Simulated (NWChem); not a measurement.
Species: C$_{2}$H$_{6}$InN; SMILES of its parts N#CC.[InH3]

```xyz
10

In    -0.0022     1.1424     0.0002
H     -1.2155     1.2814    -1.2383
H     -0.4715     1.2923     1.6684
H      1.6691     1.3619    -0.4294
C     -0.0189    -3.8951     0.0012
C      0.0124    -2.4466    -0.0002
N      0.0354    -1.2939    -0.0031
H     -0.5803    -4.2570    -0.8719
H     -0.5068    -4.2581     0.9170
H      1.0052    -4.2922    -0.0410
```
Atoms are numbered in this order, from 1.

Computed with NWChem. Medium grid unless said otherwise, to which SCAN and Minnesota functionals are sensitive. Structure relaxed at the PBE0/def2-SVP level. Not confirmed as a minimum by frequencies. def2 effective core potentials on In; no spin-orbit coupling. Hybrids' shares of exact exchange are those that their runs print; pure functionals count as 0. The functionals differ in more than this share.

```csv
row,share of exact exchange,orbital gap (eV)
PBE/def2-SVP,0.00,4.57
BP86/def2-SVP,0.00,4.59
TPSSh/def2-SVP,0.10,5.78
B3LYP/def2-SVP,0.20,withheld
MPW1K/def2-SVP,0.43,8.46
M05-2X/def2-SVP,0.56,9.15
```

**Question.** Fit a straight line of the last column on the one before it, predict the withheld value, and compare with the run.

**Answer.** 
1. Means of the 5 shown rows: x = 0.218, y = 6.510. Slope Σ(x − x̄)(y − ȳ)/Σ(x − x̄)² = 2.244/0.2709 = 8.284; intercept 4.704.
2. The shown rows scatter about the line by 0.183 (root mean square); the largest residual is +0.25, at TPSSh/def2-SVP.
3. At x = 0.20 (B3LYP/def2-SVP; inside the shown range) the line gives 6.36.
4. The run gives 6.38, +0.02 from the line, 0.1 times the scatter.
